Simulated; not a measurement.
Reaction (formal exchange of groups at a Ge–N bond): `[GeH3][NH][GeH3]` + `FC1O[SiH2]1` → `F[C@H]1O[Si@H]1[GeH3]` + `[NH2][GeH3]`

Isolated molecules relaxed with PBE0-D4/def2-TZVP; ΔE leaves out vibrations. CCSD(T)/CBS adds triple-zeta CCSD(T) − MP2 to the extrapolated MP2 energy (def2 sets, frozen cores). For Ge outer-core shells are correlated without core-valence functions, which leaves a few kJ/mol of doubt a bond. Scalar relativity is left out up to krypton.

`[GeH3][NH][GeH3]`:

```xyz
10

Ge   -0.323   -0.353   -1.554
N     0.439    0.582   -0.169
Ge    0.117    0.232    1.605
H     0.302   -1.752   -1.757
H    -0.139    0.466   -2.843
H    -1.811   -0.514   -1.206
H     1.380    0.899   -0.359
H     0.841   -1.035    2.115
H    -1.400    0.032    1.742
H     0.595    1.442    2.426
```

`FC1O[SiH2]1`:

Cartesian coordinates in Å:
```
F -1.959 0.168 0.072
C -0.738 0.115 -0.523
O 0.114 1.171 -0.113
Si 0.753 -0.281 0.441
H -0.868 0.051 -1.603
H 0.665 -0.522 1.894
H 2.033 -0.701 -0.168
```

`F[C@H]1O[Si@H]1[GeH3]`:

Cartesian coordinates in Å:
```
F -0.900 0.116 -2.211
C -1.500 0.419 -1.027
O -1.685 -0.711 -0.207
Si -0.573 0.321 0.545
Ge 1.678 -0.414 0.578
H -2.414 0.980 -1.221
H -1.093 0.986 1.766
H 2.069 -0.906 -0.818
H 1.840 -1.549 1.600
H 2.579 0.758 0.996
```

`[NH2][GeH3]`:

Cartesian coordinates in Å:
```
N -0.372 -1.005 -0.450
Ge 0.363 0.570 0.162
H -0.509 -1.697 0.275
H -1.251 -0.880 -0.933
H 0.548 1.480 -1.062
H -0.496 1.315 1.212
H 1.717 0.215 0.795
```

```
                species  CCSD(T)/CBS(def2) energy (Eh)
     `[GeH3][NH][GeH3]`                    -4211.13400
          `FC1O[SiH2]1`                     -503.86425
`F[C@H]1O[Si@H]1[GeH3]`                    -2581.18463
          `[NH2][GeH3]`                    -2133.81884
```

Q: Work out ΔE.

A: ΔE = (-2581.18463) + (-2133.81884) − (-4211.13400) − (-503.86425) = -0.00522 Eh = -3.3 kcal/mol.

Largest T1 diagnostic among the species: 0.015.

From PBE to PBE0 (25 % exact exchange), in def2-TZVPP and without D4, ΔE moves by +1.3 kcal/mol. At CCSD(T), def2-SVP lies +2.8 kcal/mol from the extrapolated value and def2-TZVPP +0.8 kcal/mol. Leaving LDA and LC-ωPBE aside and taking each functional with its dispersion term where it has one, the values, not all of them listed here, spread over 5.1 kcal/mol, from PBE-D4 to BHLYP-D4.

Wall times of runs on species here (7 to 10 atoms): PBE-D4/def2-TZVPP single point (4 runs), 1.2 to 2.8 s each; PBE0-D4/def2-TZVPP single point (4 runs), 1.4 to 3.9 s each; LC-wPBE/def2-TZVPP single point (2 runs), 2.2 to 3.1 s each; CCSD(T)/def2-SVP single point (4 runs), 1.4 to 9.5 s each; CCSD(T)/def2-TZVPP single point (4 runs), 19 s to 4.1 min each; PBE0-D4/def2-TZVP vibrational analysis (4 runs), 38 s to 3 min each. They ran on 2 to 4 threads of Arm Neoverse V1 (where recorded). Some hosts were shared with other jobs. The program was a development build.
